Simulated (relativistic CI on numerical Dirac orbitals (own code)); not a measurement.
One change at a time: Lr96+

Base calculation: Dirac-Coulomb-Breit CI, KLI orbitals optimised for each configuration, model QED (radiative potential, 1s self-energy scaled to tabulated hydrogen-like ionisation energies), unscaled Slater integrals.

Configurations in the expansion (outside the closed core 1s2): 2s2 2p3, 2s 2p4, 2p5, 2s2 2p2 3s, 2s2 2p2 3p, 2s2 2p2 3d, 2p4 3s, 2p4 3p, 2p4 3d, 2s 2p3 3s, 2s 2p3 3p, 2s2 2p2 4s, 2s 2p3 3d, 2s2 2p2 4p, 2s2 2p2 4d, 2s2 2p2 4f. Levels of other configurations are missing.

Variants: (1) one mean potential for all configurations. Shifts of the energy above 2s2 2p3 2P°_3/2, in eV, for the lowest level and the first level of each name with at least 55 % of one term (blank where a level changes its place among those of its configuration and J or its character, or is not in the variant):

```tsv
Level	Base	Δ(1)
2s2 2p3 2P°_3/2	0.0	0.0
2s2 2p3 4S°_3/2	7033.6	+0.2
2s2 2p3 2D°_5/2	7050.4	+0.2
2s2 2p3 2P°_1/2	7147.8	+0.2
2s 2p4 4P_5/2	7636.7	+0.6
2s 2p4 2S_1/2	7813.5	+0.5
2s 2p4 4P_3/2	14732.4	+0.6
2s 2p4 2D_5/2	14773.2	+0.6
2s 2p4 2D_3/2	14901.9	+0.6
2s 2p4 2P_1/2	14902.1	+0.5
2p5 2P°_3/2	15568.9	+1.2
2p5 2P°_1/2	22670.0	+1.0
2s2 2p2 3s 4P_3/2	23624.1	-3.1
2s2 2p2 3s 2D_5/2	23638.2	-2.9
2s2 2p2 3s 2P_1/2	23640.0	-3.0
2s2 2p2 3s 2D_3/2	23651.6	-2.9
2s2 2p2 3p 2F°_7/2	25890.8	-2.3
2s2 2p2 3p 2D°_5/2	25939.4	-2.1
2s2 2p2 3d 2G_7/2	26046.4	-3.1
2s2 2p2 3d 4D_1/2	26048.5	-3.3
```

At this charge energies of transitions that change n are usually good to better than 1 %, and those within a shell (Δn = 0) to a few per cent.

Ionisation energy from the two ground configurations alone: base 33886.2 eV. The NIST ASD value (theoretical) is 33900 eV.

LS names give the leading component of a level, which can be under half, so a name can repeat, a term be missing and a line seem to break the LS rules.

Cost: of two timed runs behind this, the shorter took 0.52 s of wall time and the longer 0.67 s, on one thread (processor not recorded).
